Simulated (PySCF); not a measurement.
The isolated species B(NHMe2)Cl3 (`CN(C)->B(Cl)(Cl)Cl`) is ionised with Al Kα (hν = 1486.6 eV). Calculated photoelectron kinetic energies of its computed core levels, recoil neglected:

```
line  kinetic energy (eV)
   1              1288.11
   2              1281.21
   3              1279.56
   4              1193.81
   5              1078.48
```

Computed with delta-SCF UKS SCAN, pcX-2 on the ionised atom, pcseg-1 elsewhere, spin-free X2C (PySCF 2.14.0).

Task: Which element, shell and site does each line come from? Bonds: B1–N2, B1–Cl12, B1–Cl13, B1–Cl14, N2–C3, N2–C4. Hydrogens: H5 on N2; H6, H7, H8 on C3; H9, H10, H11 on C4.

Result: Against the vacuum level, binding energy = hν − kinetic energy.

| line | binding energy (eV) | level | atoms | environment |
| --- | --- | --- | --- | --- |
| 1 | 198.49 | B 1s | B1 | boron bonded to 3 Cl and N |
| 2 | 205.39 | Cl 2p3/2 | Cl12/Cl13/Cl14 | chlorine bonded to B |
| 3 | 207.04 | Cl 2p1/2 | Cl12/Cl13/Cl14 | chlorine bonded to B |
| 4 | 292.79 | C 1s | C3/C4 | carbon bonded to N and 3 H |
| 5 | 408.12 | N 1s | N2 | nitrogen bonded to B, 2 C and H |

Out of reach at this photon energy: Cl 1s (2828.0 eV).

Task: Where does line 5 move with hν = 1253.6 eV?

Result: To 1253.6 − 408.12 = 845.48 eV; every photoline shifts by the change in photon energy, -233.0 eV.

Task: Which effective nuclear charge Zeff reproduces each element's mean 1s value in the hydrogen-like formula E = 13.606 eV × Zeff²?

Result: B (Z = 5): mean 198.5 eV, Zeff = 3.82, Z − Zeff = 1.18; C (Z = 6): mean 292.8 eV, Zeff = 4.64, Z − Zeff = 1.36; N (Z = 7): mean 408.1 eV, Zeff = 5.48, Z − Zeff = 1.52. Means run over the listed sites, weighted by atom count.

Other core shells, valence and Auger electrons aren't listed. One atom of each set of topologically equivalent atoms was ionised and stands for the set; in this conformer not all members are related by symmetry, and their own values weren't computed. For 2p shells one spin-free hole was relaxed; a mean-field spin–orbit operator and the ground-state splitting of the three 2p orbitals were then diagonalised within the shell. The shell's mean is (2 × 2p3/2 + 2p1/2)/3, and the degeneracies 2j + 1 give areas of 2:1. 2p1/2 minus 2p3/2 (ligand field included): Cl 1.65 eV. Geometry: PBE0-D3(BJ)/def2-SVP; no solvent, vibrations or thermal averaging.

The PySCF run behind this (14 atoms in its input) took 52 s of wall time on one thread of Arm Neoverse V1, with a peak memory of 0.7 GiB. The host was shared, so the time is rough.
